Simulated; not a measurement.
ISn, charge +1, singlet, at a GFN2-xTB geometry (such geometries of metal compounds can be far from the true shape) (core potentials on I, Sn).

The program was given this input:
Input:
```yaml
crystal:
  periodic: [false, false, false]
  atoms:
    - {symbol: Sn, position_ang: [-0.00000000, -0.00000000, -1.37674874]}
    - {symbol: I, position_ang: [0.00000000, 0.00000000, 1.29881957]}
basis:
  gaussian:
    orbitals: def2-SV_P_.json
hamiltonian:
  xc: hf
total_charge: 1
```
The basis file holds def2-SV(P) in the JSON format of the Basis Set Exchange.

**Question.** What does this run give for the total energy, number of basis functions?

**Answer.** 
```json
{
 "total_energy": "-509.8058 Eh",
 "number_of_basis_functions": "52"
}
```
